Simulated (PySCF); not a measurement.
# A scan of NiCl⁻ with bad points

UHF; PySCF, no relativity, basis sets Ni def2-TZVPPD, Cl def2-TZVPPD; triplet, unpaired electrons σ ↑, π ↑ requested.

```csv
R (Å),E (eV),⟨S²⟩,⟨Lz²⟩,μ (D)
1.761,2.383,2.02,1.03,2.58
1.843,1.500,2.01,1.03,2.36
1.925,0.894,2.01,1.03,2.09
1.987,0.573,2.01,1.03,1.87
2.048,0.340,2.01,1.02,1.62
2.109,0.175,2.01,1.02,1.36
2.191,0.035,2.01,1.02,0.98
2.294,-1.037,2.01,3.58,1.63
2.417,-1.120,2.01,3.66,0.77
2.580,0.000,2.00,1.01,-1.11
```

The run flagged 2.294, 2.417 Å: there the SCF either missed its threshold or ended in another occupation than the one requested, so the fit leaves that out.
